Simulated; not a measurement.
The gradient vanishes at this geometry of [CH4]+.

```xyz
5

C     -0.1706     0.0000    -0.0888
H      0.3961     0.0000     0.9421
H      0.9987     0.0000     0.0401
H     -0.5839     0.9519    -0.3649
H     -0.5839    -0.9519    -0.3649
```
Charge +1, spin multiplicity 2.

Problem. A frequency calculation with Hartree-Fock/def2-TZVP, unrestricted as run follows. What does it show?

Solution. Minimum. Harmonic wavenumbers (cm⁻¹): 677, 939, 1158, 1389, 1645, 2363 (the lowest ones). At this point <S²> = 0.76.
